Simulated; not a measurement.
C6H7Cl3HfSe⁺, that is Hf(C5H4SeMe)Cl3 with one electron fewer. The state is a doublet with charge 1. Geometry r2SCAN-D4/def2-SVP, that of the neutral singlet.

Cartesian coordinates in Å:
```
Hf 1.741 0.171 -0.159
C -0.593 -0.696 -0.105
Se -1.082 -1.470 1.553
C -1.829 0.114 2.402
C 0.086 -1.405 -1.141
C 0.398 -0.480 -2.176
C -0.070 0.798 -1.781
C -0.679 0.673 -0.500
H -2.176 -0.212 3.392
H -2.684 0.491 1.821
H -1.050 0.880 2.519
H 0.328 -2.469 -1.134
H 0.932 -0.710 -3.099
H 0.039 1.724 -2.348
H -1.119 1.485 0.078
Cl 3.286 1.285 -1.566
Cl 2.903 -1.783 0.510
Cl 1.570 1.604 1.733
```

In the def2 sets Hf takes a core potential; there is no spin–orbit coupling. Single mean-field runs in def2-TZVP are fitted with def2-universal-jkfit.

(1) Estimate the α-spin orbital energies around the gap (eV) with PBE-D4/def2-TZVP, B97M-V/def2-TZVP, PBE0-D4/def2-TZVP.

## Answers

(1) 
| orbital | PBE-D4/def2-TZVP | B97M-V/def2-TZVP | PBE0-D4/def2-TZVP |
| --- | --- | --- | --- |
| HOMO−5 | -11.92 | -12.29 | -13.23 |
| HOMO−4 | -11.83 | -12.18 | -13.09 |
| HOMO−3 | -11.44 | -11.84 | -12.75 |
| HOMO−2 | -11.20 | -11.57 | -12.43 |
| HOMO−1 | -10.95 | -11.28 | -12.11 |
| HOMO | -10.77 | -11.13 | -11.97 |
| LUMO | -6.64 | -6.46 | -5.83 |
| LUMO+1 | -6.60 | -6.42 | -5.78 |
| LUMO+2 | -6.10 | -5.94 | -5.28 |
| LUMO+3 | -5.92 | -5.75 | -5.07 |
| LUMO+4 | -5.01 | -4.79 | -4.15 |
| LUMO+5 | -4.94 | -4.65 | -4.01 |
| β HOMO | -10.89 | -11.21 | -12.03 |
| β LUMO | -10.22 | -10.25 | -9.73 |

Wall-clock times with 18 atoms in the input: PBE-D4/def2-TZVP single point, 5.5 s; PBE0-D4/def2-TZVP single point, 8 s; B97M-V/def2-TZVP single point, 8.5 s. They ran on one NVIDIA H100 GPU, with 2 threads of AMD EPYC 7R13. This isn't a like-for-like benchmark. The hosts and some GPUs were shared, so the times are rough. The program was a development build.
